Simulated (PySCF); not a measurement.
# Assignment exercise: C₇H₁₃NSi

Geometry:
```
atom   x (Å)   y (Å)   z (Å)
  C1   0.336  -1.773   0.515
  C2   0.875  -0.602   0.186
 Si3  -0.206   0.821  -0.428
  N4  -1.810   0.358  -0.025
  C5  -2.851   0.182  -0.692
  C6  -4.136  -0.232  -0.063
  C7   2.335  -0.420   0.296
  C8   3.090   0.523  -0.600
  C9   2.925   0.852   0.846
 H10   0.931  -2.605   0.863
 H11  -0.726  -1.940   0.458
 H12  -0.036   2.065   0.328
 H13   0.056   1.074  -1.857
 H14  -2.897   0.317  -1.782
 H15  -4.897   0.524  -0.254
 H16  -4.010  -0.362   1.008
 H17  -4.478  -1.164  -0.511
 H18   2.862  -1.330   0.568
 H19   2.532   1.102  -1.318
 H20   4.063   0.212  -0.952
 H21   2.249   1.647   1.114
 H22   3.783   0.770   1.497
```

- structure optimised with GFN2-xTB
- shieldings: GIAO PBE0/pcSseg-1
- run in PySCF
- fast rotation and ring inversion assumed for equivalent nuclei, isolated molecule, no relativistic terms, one computed conformer

Shifts are taken against calculated references (same method and geometry level): ¹³C (σ = 186.93 ppm) and ¹H (σ = 31.72 ppm) against TMS.

(1) Assign these signals to the numbered atoms. ¹³C{¹H} NMR (computed): δ 180.5 (CH), 155.0 (C), 133.8 (CH2), 33.7 (CH3), 25.4 (CH), 8.4 (CH2).

(2) Assign these signals to the numbered atoms. ¹H NMR (300 MHz, computed): δ 8.90 (q, 1H), 6.32 (br s, 1H), 5.33 (br s, 1H), 5.05 (s, 2H), 2.25 (d, 3H), 1.69 (m, 1H), 0.75 (m, 2H), 0.63 (m, 2H).

Results:

(1) 
| δ (ppm) | atoms | environment | reason |
| --- | --- | --- | --- |
| 180.5 | C5 | C=N carbon | – |
| 155.0 | C2 | fully substituted alkene carbon | as expected for a trigonal carbon in a double bond |
| 133.8 | C1 | terminal =CH2 carbon | the olefinic region |
| 33.7 | C6 | methyl carbon | saturated and bonded to C and H only |
| 25.4 | C7 | three-membered-ring carbon | carbons of three-membered rings are unusually shielded |
| 8.4 | C8/C9 | three-membered-ring carbon | – |

(2) 
| δ (ppm) | atoms | environment | reason |
| --- | --- | --- | --- |
| 8.90 | H14 | hydrogen on a C=N carbon | – |
| 6.32 | H10 | hydrogen on a terminal =CH2 carbon | attached to an sp2 carbon and in the plane of the double bond |
| 5.33 | H11 | hydrogen on a terminal =CH2 carbon | – |
| 5.05 | H12/H13 | hydrogen on a silicon bonded to C, N | – |
| 2.25 | H15/H16/H17 | hydrogen on a methyl carbon | – |
| 1.69 | H18 | hydrogen on a three-membered-ring carbon | – |
| 0.75 | H20/H22 | hydrogen on a three-membered-ring carbon | cyclopropane-type protons are shielded by the ring |
| 0.63 | H19/H21 | hydrogen on a three-membered-ring carbon | – |

Shifts are as computed. Against solution values, carbons near 30 ppm lie about +3 ppm off and those near 130 ppm about +5 ppm. Of 1309 compounds with measured shifts, 239 miss one by over three times the rms of a fit or turn the order of signals round; such compounds aren't used in these exercises. Multiplicities follow the n + 1 count of equivalent neighbours, as no J values were calculated; m marks all less simple cases, F and P coupling included.

Time and hardware: the PBE0/pcSseg-1 NMR shielding run behind this (22 atoms in its input) needed 1.8 min on one thread of Intel Xeon at 2.5 GHz, with a peak memory of 1.1 GiB. The host was shared with other jobs.
